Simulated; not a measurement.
Geometry optimisation, DFT PBE-D3(BJ), scalar-relativistic, plane waves, PAW.

The input (input.yaml):

```yaml
crystal:
  lattice:
    - [7.67918, 0.0, 0.0]
    - [0.0, 7.67918, 0.0]
    - [0.0, 0.0, 20.254362]
  atoms:
    - { symbol: H, position: [0.40939201, 0.0, 0.04937208] }
    - { symbol: H, position: [0.09060797, 0.0, 0.04937208] }
    - { symbol: H, position: [0.90939198, 0.0, 0.04937208] }
    - { symbol: H, position: [0.59060795, 0.0, 0.04937208] }
    - { symbol: H, position: [0.40939201, 0.49999998, 0.04937208] }
    - { symbol: H, position: [0.09060797, 0.49999998, 0.04937208] }
    - { symbol: H, position: [0.90939198, 0.49999998, 0.04937208] }
    - { symbol: H, position: [0.59060795, 0.49999998, 0.04937208] }
    - { symbol: Si, position: [0.24999999, 0.0, 0.09210362] }
    - { symbol: Si, position: [0.74999997, 0.0, 0.09210362] }
    - { symbol: Si, position: [0.24999999, 0.49999998, 0.09210362] }
    - { symbol: Si, position: [0.74999997, 0.49999998, 0.09210362] }
    - { symbol: Si, position: [0.24999999, 0.24999999, 0.15912622] }
    - { symbol: Si, position: [0.74999997, 0.24999999, 0.15912622] }
    - { symbol: Si, position: [0.24999999, 0.74999997, 0.15912622] }
    - { symbol: Si, position: [0.74999997, 0.74999997, 0.15912622] }
    - { symbol: Si, position: [0.0, 0.24999999, 0.22614882] }
    - { symbol: Si, position: [0.49999998, 0.24999999, 0.22614882] }
    - { symbol: Si, position: [0.0, 0.74999997, 0.22614882] }
    - { symbol: Si, position: [0.49999998, 0.74999997, 0.22614882] }
    - { symbol: Si, position: [0.0, 0.0, 0.29317142] }
    - { symbol: Si, position: [0.49999998, 0.0, 0.29317142] }
    - { symbol: Si, position: [0.0, 0.49999998, 0.29317142] }
    - { symbol: Si, position: [0.49999998, 0.49999998, 0.29317142] }
    - { symbol: Si, position: [0.24999999, 0.09690689, 0.35821913] }
    - { symbol: Si, position: [0.74999997, 0.09690689, 0.35821913] }
    - { symbol: Si, position: [0.24999999, 0.40309309, 0.34044518] }
    - { symbol: Si, position: [0.74999997, 0.40309309, 0.34044518] }
    - { symbol: H, position: [0.24999999, 0.46898023, 0.40753502] }
    - { symbol: H, position: [0.74999997, 0.46898023, 0.40753502] }
    - { symbol: Zr, position: [0.91666662, 0.6782891, 0.43222106] }
    - { symbol: Cl, position: [0.58333331, 0.6782891, 0.39222967] }
    - { symbol: Cl, position: [0.67734784, 0.52192412, 0.48040278] }
    - { symbol: Cl, position: [1.17177001, 0.54927069, 0.48040278] }
    - { symbol: Cl, position: [0.91666662, 0.6782891, 0.55713242] }
basis:
  ecutwfc: 420.0
kpoints:
  mp_grid: { grid: [2, 2, 1] }
hamiltonian:
  xc: pbe
  dispersion: d3bj
  pseudopotentials: { kind: paw, paw: { folder: soft_1 } }
scf:
  occupations: { method: gaussian, width: 0.02 }
  lower_state_search: "off"
relax:
  f_tol: 0.03
  max_steps: 60
  adjacent_minimum: "off"
  constraints: [{ sites: [0, 1, 2, 3, 4, 5, 6, 7, 8, 9, 10, 11] }]
```

Launched with:

```bash
$ dft run input.yaml --threads 2 --pin off --max-ram 5120MiB --backend cpu --events-out ev --progress --plain --runs-dir out
```

Task: Where does it end, and by what steps?

Result: The forces met the threshold. The force dipped under the threshold on the way, but the program's further checks kept it going. Limits of this set-up: coarse k mesh, slab without dipole correction. After 56 steps the energy has fallen by 10.879 eV; Cl35 moved furthest, 4.02 Å. Parted: Si23–Zr31 (3.20 → 5.69 Å), Si28–Zr31 (3.09 → 4.45 Å), H30–Zr31 (2.11 → 3.77 Å), Cl32–Cl33 (2.27 → 3.33 Å). Joined: Si25–Cl32 (4.17 → 2.19 Å), Si26–Zr31 (3.77 → 2.78 Å).

```
step  energy less start (eV)  largest force component (eV/Å)  accepted
   0                  0.0000                           5.932       yes
   2                 -4.6134                           1.520       yes
   4                 -6.6444                           1.069       yes
   6                 -7.9054                           0.777       yes
   8                 -8.7703                           0.380       yes
  10                 -9.2048                           0.321       yes
  12                 -9.4447                           0.263       yes
  14                 -9.6574                           0.133       yes
  16                 -9.7555                           0.103       yes
  18                 -9.8377                           0.102       yes
  20                 -9.9501                           0.103       yes
  22                -10.0546                           0.105       yes
  24                -10.1400                           0.097       yes
  26                -10.2082                           0.128       yes
  28                -10.2394                           0.092       yes
  30                -10.2398                           0.105        no
  32                -10.2479                           0.023       yes
  34                -10.2486                           0.035       yes
  36                -10.2516                           0.060       yes
  38                -10.2625                           0.134       yes
  40                -10.3072                           0.179       yes
  42                -10.3960                           0.229       yes
  44                -10.5735                           0.340       yes
  46                -10.7360                           0.499       yes
  48                -10.8156                           0.141       yes
  50                -10.8569                           0.083       yes
  52                -10.8713                           0.163       yes
  54                -10.8759                           0.112       yes
  56                -10.8788                           0.027       yes
```

```xyz
35
Lattice="7.6792 0.0000 0.0000 0.0000 7.6792 0.0000 0.0000 0.0000 20.2544" Properties=species:S:1:pos:R:3
H 3.144 0.000 1.000
H 0.696 0.000 1.000
H 6.983 0.000 1.000
H 4.535 0.000 1.000
H 3.144 3.840 1.000
H 0.696 3.840 1.000
H 6.983 3.840 1.000
H 4.535 3.840 1.000
Si 1.920 0.000 1.865
Si 5.759 0.000 1.865
Si 1.920 3.840 1.865
Si 5.759 3.840 1.865
Si 1.915 1.921 3.153
Si 5.788 1.918 3.153
Si 1.905 5.757 3.272
Si 5.762 5.760 3.261
Si 0.015 1.885 4.496
Si 3.850 1.966 4.418
Si -0.016 5.754 4.690
Si 3.840 5.754 4.643
Si -0.064 0.061 6.013
Si 3.878 0.115 5.819
Si -0.039 3.730 5.927
Si 3.851 3.761 5.930
Si 1.970 0.788 6.993
Si 5.677 0.644 7.248
Si 1.904 3.181 7.098
Si 5.740 3.069 7.158
H 1.902 3.590 8.538
H 5.768 3.618 8.548
Zr 5.093 7.144 9.696
Cl 2.486 8.000 9.073
Cl 3.897 5.147 10.069
Cl 7.248 6.240 9.664
Cl 5.125 8.748 11.384
```

Time of the run: 11 min on 2 threads of Arm Neoverse V1 (shared host), peak memory 1.8 GiB.
